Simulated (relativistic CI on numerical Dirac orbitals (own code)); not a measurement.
Energy levels of Kr8+

Method of calculation: Dirac-Coulomb-Breit CI, KLI orbitals optimised for each configuration, model QED (radiative potential, 1s self-energy scaled to tabulated hydrogen-like ionisation energies), valence Slater integrals scaled by 0.9, P86 correlation estimate, and configurations built on the next ion tied to the tabulated ionisation energy (semi-empirical) (own radial code, finite nucleus).

CI space (outside the closed core [Ne]): 3s2.3p6.3d10, 3s2.3p6.3d9.4s, 3s2.3p6.3d9.4p, 3s2.3p6.3d9.4d, 3s2.3p6.3d9.5s, 3s2.3p6.3d9.4f, 3s2.3p6.3d8.4s2, 3s2.3p6.3d8.4s.4p, 3s2.3p6.3d8.4p2, 3s2.3p6.3d9.5p, 3s2.3p6.3d8.4s.4d, 3s2.3p6.3d9.5d, 3s2.3p6.3d8.4p.4d, 3s2.3p6.3d9.5f, 3s2.3p6.3d9.5g, 3s2.3p5.3d10.4s, 3s2.3p6.3d8.4d2, 3s2.3p5.3d9.4s2, 3s2.3p5.3d10.4p, 3s2.3p5.3d9.4s.4p, 3s2.3p5.3d9.4p2, 3s2.3p5.3d10.4d, 3s2.3p5.3d9.4s.4d, 3s.3p6.3d10.4s. Levels of other configurations are missing.

| No. | Configuration | Term | J | E (eV) | % | Next component (%) | Landé g | Lifetime (s) |
| --- | --- | --- | --- | --- | --- | --- | --- | --- |
| 1 | 3s2.3p6.3d10 | 1S | 0 | 0.000 | 100 |  |  |  |
| 2 | 3s2.3p6.3d9.4s | 3D | 3 | 86.146 | 100 |  | 1.333 |  |
| 3 | 3s2.3p6.3d9.4s | 3D | 2 | 86.505 | 70 | 29 1D | 1.116 | 3.14e-06 |
| 4 | 3s2.3p6.3d9.4s | 3D | 1 | 87.411 | 100 |  | 0.497 | 8.97e-02 |
| 5 | 3s2.3p6.3d9.4s | 1D | 2 | 87.859 | 70 | 29 3D | 1.048 | 1.26e-06 |
| 6 | 3s2.3p6.3d9.4p | 3P° | 2 | 104.494 | 90 | 8 3D° | 1.462 | 2.71e-10 |
| 7 | 3s2.3p6.3d9.4p | 3F° | 3 | 105.192 | 60 | 32 1F° | 1.076 | 2.52e-10 |
| 8 | 3s2.3p6.3d9.4p | 3P° | 1 | 105.808 | 92 | 7 3D° | 1.428 | 2.13e-10 |
| 9 | 3s2.3p6.3d9.4p | 3F° | 2 | 106.141 | 92 | 6 3D° | 0.713 | 2.45e-10 |
| 10 | 3s2.3p6.3d9.4p | 3F° | 4 | 106.177 | 100 |  | 1.250 | 2.05e-10 |
| 11 | 3s2.3p6.3d9.4p | 3P° | 0 | 106.611 | 100 |  |  | 2.32e-10 |
| 12 | 3s2.3p6.3d9.4p | 1D° | 2 | 107.163 | 66 | 26 3D° | 1.065 | 1.97e-10 |
| 13 | 3s2.3p6.3d9.4p | 3D° | 3 | 107.305 | 59 | 38 1F° | 1.198 | 1.88e-10 |
| 14 | 3s2.3p6.3d9.4p | 1P° | 1 | 107.598 | 79 | 20 3D° | 0.897 | 1.13e-11 |
| 15 | 3s2.3p6.3d9.4p | 3F° | 3 | 107.867 | 37 | 33 3D° | 1.140 | 1.97e-10 |
| 16 | 3s2.3p6.3d9.4p | 3D° | 1 | 108.311 | 73 | 20 1P° | 0.671 | 3.80e-11 |
| 17 | 3s2.3p6.3d9.4p | 3D° | 2 | 108.557 | 60 | 33 1D° | 1.089 | 1.83e-10 |
| 18 | 3s2.3p6.3d9.4d | 3S | 1 | 134.337 | 91 | 7 3P | 1.948 | 4.76e-11 |
| 19 | 3s2.3p6.3d9.4d | 3G | 4 | 135.776 | 62 | 37 1G | 1.033 | 4.20e-11 |
| 20 | 3s2.3p6.3d9.4d | 3G | 5 | 135.788 | 100 |  | 1.200 | 4.49e-11 |
| 21 | 3s2.3p6.3d9.4d | 3P | 2 | 135.803 | 73 | 26 3D | 1.406 | 4.22e-11 |
| 22 | 3s2.3p6.3d9.4d | 1P | 1 | 135.817 | 52 | 28 3P | 1.048 | 4.64e-11 |
| 23 | 3s2.3p6.3d9.4d | 3D | 3 | 136.207 | 81 | 15 3F | 1.272 | 4.32e-11 |
| 24 | 3s2.3p6.3d9.4d | 3P | 0 | 136.423 | 100 |  |  | 4.23e-11 |
| 25 | 3s2.3p6.3d9.4d | 3G | 3 | 136.433 | 50 | 28 1F | 0.916 | 4.28e-11 |
| 26 | 3s2.3p6.3d9.4d | 3D | 2 | 136.571 | 44 | 25 1D | 1.113 | 4.35e-11 |
| 27 | 3s2.3p6.3d9.4d | 3F | 4 | 136.649 | 61 | 29 1G | 1.157 | 4.43e-11 |
| 28 | 3s2.3p6.3d9.4d | 3P | 1 | 136.697 | 51 | 39 1P | 1.333 | 4.58e-11 |
| 29 | 3s2.3p6.3d9.4d | 3G | 3 | 137.151 | 46 | 35 1F | 0.901 | 4.16e-11 |
| 30 | 3s2.3p6.3d9.4d | 3D | 1 | 137.219 | 79 | 13 3P | 0.669 | 4.33e-11 |
| 31 | 3s2.3p6.3d9.4d | 3F | 4 | 137.409 | 38 | 34 1G | 1.108 | 4.45e-11 |
| 32 | 3s2.3p6.3d9.4d | 3F | 2 | 137.720 | 32 | 30 3D | 0.983 | 4.43e-11 |
| 33 | 3s2.3p6.3d9.4d | 3F | 2 | 137.970 | 53 | 45 1D | 0.829 | 4.10e-11 |
| 34 | 3s2.3p6.3d9.4d | 3F | 3 | 137.985 | 53 | 37 1F | 1.075 | 4.39e-11 |
| 35 | 3s2.3p6.3d9.4d | 1S | 0 | 146.916 | 93 | 6 3s2.3p6.3d9.5d 1S |  | 1.90e-11 |
| 36 | 3s2.3p6.3d9.5s | 3D | 3 | 155.262 | 100 |  | 1.333 | 2.54e-11 |
| 37 | 3s2.3p6.3d9.5s | 3D | 2 | 155.406 | 50 | 50 1D | 1.083 | 2.53e-11 |
| 38 | 3s2.3p6.3d9.5s | 3D | 1 | 156.533 | 100 |  | 0.497 | 2.54e-11 |
| 39 | 3s2.3p6.3d9.5s | 1D | 2 | 156.650 | 50 | 50 3D | 1.082 | 2.53e-11 |
| 40 | 3s2.3p6.3d9.4f | 3P° | 0 | 161.392 | 100 |  |  | 4.52e-11 |
| 41 | 3s2.3p6.3d9.4f | 3P° | 1 | 161.513 | 91 | 8 3D° | 1.422 | 3.97e-11 |
| 42 | 3s2.3p6.3d9.4f | 3P° | 2 | 161.715 | 67 | 19 3D° | 1.376 | 4.62e-11 |
| 43 | 3s2.3p6.3d9.4f | 3H° | 6 | 161.907 | 100 |  | 1.166 | 4.57e-11 |
| 44 | 3s2.3p6.3d9.4f | 3H° | 5 | 161.987 | 53 | 46 1H° | 1.017 | 4.53e-11 |
| 45 | 3s2.3p6.3d9.4f | 1D° | 2 | 162.199 | 40 | 33 3F° | 0.932 | 4.62e-11 |
| 46 | 3s2.3p6.3d9.4f | 3D° | 3 | 162.211 | 64 | 31 3F° | 1.238 | 4.60e-11 |
| 47 | 3s2.3p6.3d9.4f | 3F° | 4 | 162.356 | 80 | 10 3G° | 1.209 | 4.66e-11 |
| 48 | 3s2.3p6.3d9.4f | 1G° | 4 | 162.434 | 37 | 32 3H° | 0.951 | 4.54e-11 |
| 49 | 3s2.3p6.3d9.4f | 3G° | 5 | 162.447 | 71 | 17 1H° | 1.146 | 4.62e-11 |
| 50 | 3s2.3p6.3d9.4f | 1F° | 3 | 162.505 | 44 | 25 3F° | 0.995 | 4.67e-11 |
| 51 | 3s2.3p6.3d9.4f | 3D° | 1 | 162.586 | 86 | 8 1P° | 0.600 | 1.23e-11 |
| 52 | 3s2.3p6.3d9.5p | 3P° | 2 | 162.755 | 83 | 10 3D° | 1.436 | 5.46e-11 |
| 53 | 3s2.3p6.3d9.5p | 3F° | 3 | 163.027 | 52 | 35 1F° | 1.070 | 5.79e-11 |
| 54 | 3s2.3p6.3d9.4f | 3D° | 2 | 163.081 | 38 | 32 3P° | 1.241 | 4.64e-11 |
| 55 | 3s2.3p6.3d9.4f | 3H° | 4 | 163.322 | 68 | 17 1G° | 0.870 | 4.51e-11 |
| 56 | 3s2.3p6.3d9.4f | 1H° | 5 | 163.361 | 36 | 35 3H° | 1.068 | 4.61e-11 |
| 57 | 3s2.3p6.3d9.5p | 3F° | 4 | 163.405 | 96 | 2 3s2.3p6.3d9.4f 3G° | 1.240 | 6.30e-11 |
| 58 | 3s2.3p6.3d9.4f | 3F° | 2 | 163.511 | 63 | 20 1D° | 0.799 | 4.64e-11 |
| 59 | 3s2.3p6.3d9.5p | 3P° | 1 | 163.512 | 67 | 24 1P° | 1.299 | 3.68e-11 |
| 60 | 3s2.3p6.3d9.4f | 3F° | 3 | 163.598 | 40 | 26 3D° | 1.105 | 4.67e-11 |
| 61 | 3s2.3p6.3d9.5p | 1D° | 2 | 163.684 | 43 | 28 3D° | 1.022 | 6.17e-11 |
| 62 | 3s2.3p6.3d9.4f | 3G° | 4 | 163.787 | 43 | 35 1G° | 1.077 | 4.66e-11 |
| 63 | 3s2.3p6.3d9.4f | 3G° | 3 | 163.829 | 47 | 25 3s2.3p6.3d9.5p 3D° | 0.972 | 5.00e-11 |
| 64 | 3s2.3p6.3d9.5p | 3D° | 3 | 163.855 | 53 | 22 3s2.3p6.3d9.4f 3G° | 1.124 | 5.63e-11 |
| 65 | 3s2.3p6.3d9.5p | 3F° | 2 | 164.266 | 70 | 27 1D° | 0.759 | 5.88e-11 |
| 66 | 3s2.3p6.3d9.5p | 3P° | 0 | 164.359 | 100 |  |  | 5.88e-11 |
| 67 | 3s2.3p6.3d9.5p | 1P° | 1 | 164.459 | 69 | 17 3P° | 1.051 | 5.52e-11 |
| 68 | 3s2.3p6.3d9.4f | 1P° | 1 | 164.812 | 82 | 5 3s2.3p6.3d9.5p 1P° | 0.961 | 1.30e-12 |
| 69 | 3s2.3p6.3d9.5p | 3F° | 3 | 164.820 | 46 | 42 1F° | 1.076 | 6.28e-11 |
| 70 | 3s2.3p6.3d9.5p | 3D° | 1 | 164.931 | 81 | 14 3P° | 0.662 | 2.52e-11 |

Energies count from the lowest computed level; ° marks odd parity; lifetimes are radiative, by E1, M1, E2 decay to levels of this space only; some are left blank where a channel outside the calculation adds to the decay or the decay crosses a small, uncertain gap.

The mean weight of the leading LS term, summed over parents, in these 70 levels is 69 %, and that of the leading jj configuration (from the same eigenvectors) 81 %, so jj coupling describes them better and the LS labels are nominal.

Configurations that consist of the next ion and one excited electron were tied to the tabulated ionisation energy; Rydberg ones are usually within 1,000 to 3,000 cm⁻¹ and the lowest ones within about 6,000 (9,000 in d shells), while levels on excited terms of the next ion carry the error of that term, and the other configurations can be misplaced by 10,000 cm⁻¹ or more. Rates follow the energies as ν³ (E1, M1) or ν⁵ (E2), so rates, branching and lifetimes can be off by large factors.

LS names give the leading component of a level, which can be under half, so a name can repeat, a term be missing and a line seem to break the LS rules.

Timing: the run behind this needed 3.4 s of wall time on one thread (processor not recorded).
